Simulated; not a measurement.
Correlation energies from several functionals, in hartree. Species: He [He]; C4+ [He]; Zn [Ar] 3d10 4s2; Hs2+ [Rn] 5f14 6d5 7s1; Li+ [He]. Method: non-relativistic Kohn-Sham, r2SCAN, spin-polarised, spherical densities, point nucleus; meta-GGA in the generalised Kohn-Sham scheme; computed with a radial shooting solver on a logarithmic mesh with Libxc functionals. Every spin shell is full or empty, so the densities are truly spherical. Functionals are evaluated on that one density, not self-consistently.

functional,He,C4+,Zn,Hs2+,Li+
PW92,-0.11213,-0.17292,-2.6541,-11.559,-0.13441
VWN5,-0.11253,-0.17385,-2.6665,-11.605,-0.13506
PZ,-0.11194,-0.17233,-2.6500,-11.569,-0.13378
Wigner,-0.095725,-0.10709,-1.5849,-5.6348,-0.10144
Chachiyo,-0.10909,-0.16991,-2.6131,-11.443,-0.13115
PBEsol,-0.052005,-0.060418,-1.6093,-7.7729,-0.056285
P86,-0.043333,-0.058419,-1.5972,-7.8128,-0.045015
PW91,-0.045349,-0.057087,-1.5231,-7.4784,-0.050278
TPSS,-0.042621,-0.047970,-1.4074,-6.9838,-0.045463
SCAN,-0.037809,-0.042877,-1.4251,-7.0440,-0.040273
B95,-0.041849,-0.063995,-1.6768,-8.7531,-0.050074

Timing: 5 timed runs behind this needed 0.05 to 0.24 s of wall time each (median 0.05 s), on one thread (processor not recorded).
